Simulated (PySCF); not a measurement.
B(NH2Me)F3, CH₅BF₃N.
Bonds: B1–N2, B1–F9, B1–F10, B1–F11, N2–C3. Hydrogens: H4, H5 on N2; H6, H7, H8 on C3.

Computed by this run: PBE0-D3(BJ)/def2-SVP geometry optimisation, gas phase (PySCF); density fitting, grid level 1; the optimiser is geomeTRIC in internal coordinates, started from a GFN2-xTB structure with every atom displaced at random (about 0.03 Å).

At the end of the run (lengths in Å): B1–F9 1.368, B1–F10 1.369, C3–H7 1.097, C3–H8 1.097, N2–H4 1.022, B1–N2 1.664, B1–F11 1.369, N2–B1–F10 104.4°, N2–B1–F9 104.7°, F9–B1–F10 114.0°, B1–N2–C3 113.8°, F9–B1–N2–C3 59°, H6–C3–N2–B1 180°, H4–N2–B1–F9 -64°.

Problem. These geometries were met on the way; a selection of coordinates is given. Order them by energy above the end point, lowest first.
A. B1–F9 1.329, B1–F10 1.409, C3–H7 1.097, C3–H8 1.097, N2–H4 1.019, B1–N2 1.694, B1–F11 1.360, N2–B1–F10 102.4°, N2–B1–F9 106.3°, F9–B1–F10 113.8°, B1–N2–C3 113.6°, F9–B1–N2–C3 61°, H6–C3–N2–B1 -179°, H4–N2–B1–F9 -60°
B. B1–F9 1.355, B1–F10 1.374, C3–H7 1.092, C3–H8 1.100, N2–H4 1.019, B1–N2 1.678, B1–F11 1.367, N2–B1–F10 103.4°, N2–B1–F9 105.1°, F9–B1–F10 114.5°, B1–N2–C3 113.6°, F9–B1–N2–C3 63°, H6–C3–N2–B1 178°, H4–N2–B1–F9 -61°
C. B1–F9 1.277, B1–F10 1.440, C3–H7 1.165, C3–H8 1.062, N2–H4 1.057, B1–N2 1.686, B1–F11 1.345, N2–B1–F10 100.1°, N2–B1–F9 106.2°, F9–B1–F10 112.5°, B1–N2–C3 113.6°, F9–B1–N2–C3 56°, H6–C3–N2–B1 -175°, H4–N2–B1–F9 -60°

Solution. B (0.009 eV), A (0.077 eV), C (0.531 eV).

```csv
step,E above end (eV),"rms distance from the end, all atoms (Å)",largest force (eV/Å),rms shift of all bonds from the end (Å)
2,0.009,0.035,0.574,0.007
1,0.077,0.039,2.422,0.021
0,0.531,0.057,5.539,0.047
```

Rows stand in the order of the answer.

The PBE0-D3(BJ)/def2-SVP geometry optimisation behind this (11 atoms in its input) took 45 s of wall time on one thread of Arm Neoverse V1, with a peak memory of 0.43 GiB. The host was shared with other jobs, which can slow a run.
